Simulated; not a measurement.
(C2H5SiO1.5)8 cube (charge 0, multiplicity 1)

These are PBE0-D3(BJ)/def2-SVP // PBE-D3(BJ)/def2-SVP run with values and carry that method's errors.

```yaml
HOMO: -8.27 eV
dipole_moment: 0.06 D
LUMO: 0.68 eV
HOMO–LUMO gap: 8.95 eV
vertical ionisation energy (Delta-SCF): 9.32 eV
total_energy: -104745.75 eV
```

```xyz
76

Si     2.3132    -0.2522     1.7113
Si     0.0838     2.0339     1.7319
Si    -2.2113    -0.2252     1.6703
Si     0.0396    -2.4986     1.6449
Si     2.3345    -0.2025    -1.5010
Si     0.0854     2.0988    -1.4536
Si    -2.1921    -0.1438    -1.5098
Si     0.0804    -2.4303    -1.5591
O      1.4409     1.1261     2.0495
O      1.3862    -1.5962     2.0298
O      2.7574    -0.2480     0.1076
O     -1.2764     1.1123     1.9936
O      0.1112     2.5494     0.1477
O     -1.3318    -1.6071     1.9588
O     -2.6943    -0.1941     0.0756
O      0.0848    -2.9134     0.0350
O      1.4098     1.1499    -1.7909
O      1.4668    -1.5696    -1.8894
O     -1.3049     1.2403    -1.7710
O     -1.2521    -1.4755    -1.8429
C      3.8464    -0.2702     2.7674
C      4.7608     0.9414     2.5351
H      4.3828    -1.2217     2.5621
H      3.5203    -0.3260     3.8286
H      5.6618     0.9099     3.1811
H      5.1054     0.9873     1.4815
H      4.2277     1.8906     2.7469
C      0.0393     3.5221     2.8498
C     -1.1881     4.4175     2.6269
H      0.9812     4.0892     2.6866
H      0.0818     3.1545     3.8977
H     -1.1845     5.2995     3.2993
H     -1.2265     4.7902     1.5830
H     -2.1298     3.8603     2.8104
C     -3.7227    -0.1937     2.7571
C     -4.6068     1.0426     2.5377
H     -3.3784    -0.2574     3.8119
H     -4.2908    -1.1292     2.5640
H     -5.5039     1.0308     3.1897
H     -4.0497     1.9779     2.7518
H     -4.9552     1.1026     1.4865
C      0.0177    -4.0336     2.6979
C     -0.0075    -3.7374     4.2044
H      0.9082    -4.6396     2.4240
H     -0.8665    -4.6345     2.3937
H     -0.0203    -4.6671     4.8090
H      0.8815    -3.1489     4.5102
H     -0.9036    -3.1446     4.4799
C      3.8768    -0.1106    -2.5400
C      4.7023     1.1600    -2.2900
H      3.5654    -0.1802    -3.6047
H      4.4764    -1.0239    -2.3367
H      5.6099     1.1959    -2.9265
H      4.1065     2.0714    -2.5009
H      5.0327     1.2231    -1.2326
C      0.1331     3.6099    -2.5404
C      0.1820     3.2804    -4.0395
H      1.0168     4.2111    -2.2353
H     -0.7569     4.2289    -2.2957
H      0.2185     4.1964    -4.6638
H      1.0743     2.6692    -4.2852
H     -0.7092     2.6980    -4.3520
C     -3.6675    -0.1437    -2.6456
C     -3.2889    -0.1409    -4.1339
H     -4.2885     0.7417    -2.3892
H     -4.2839    -1.0332    -2.3924
H     -4.1840    -0.1471    -4.7888
H     -2.6900     0.7561    -4.3939
H     -2.6765    -1.0289    -4.3920
C     -0.0096    -3.9350    -2.6514
C     -1.2767    -4.7726    -2.4245
H      0.9063    -4.5381    -2.4715
H      0.0557    -3.5865    -3.7048
H     -1.3101    -5.6611    -3.0875
H     -1.3353    -5.1324    -1.3769
H     -2.1908    -4.1745    -2.6169
```
Charge 0, spin multiplicity 1.
